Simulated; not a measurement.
Spin states of OSc ([O]=[Sc]). Each multiplicity (2, 4) was relaxed separately, from its own PBE0/def2-TZVP geometry; that of the doublet:

```xyz
2

Sc     0.0609    -0.0507    -0.8202
O     -0.0609     0.0507     0.8202
```

Charge 0. Energies are electronic, without zero-point terms. Only these multiplicities were tried. The multiplicity alone is fixed; the spatial state is the one that the search reached.

### Question
Give the order of the spin states from frozen-core CCSD(T)/def2-TZVP (unrestricted).

### Answer
Doublet < quartet. The doublet lies lowest; the quartet follows 76.1 kcal/mol above it.

```tsv
state	ΔE (kcal/mol)	<S²> of the reference	point group	bonding	Hessian
doublet	0.0	0.76	C∞v	same bonds	minimum
quartet	76.1	3.76	C∞v	same bonds	minimum
```

- doublet: Bond lengths (Å): Sc1–O2 1.685.
- quartet: Bond lengths (Å): Sc1–O2 1.977.

Frozen core orbitals: 6, fewer than the noble-gas cores hold.
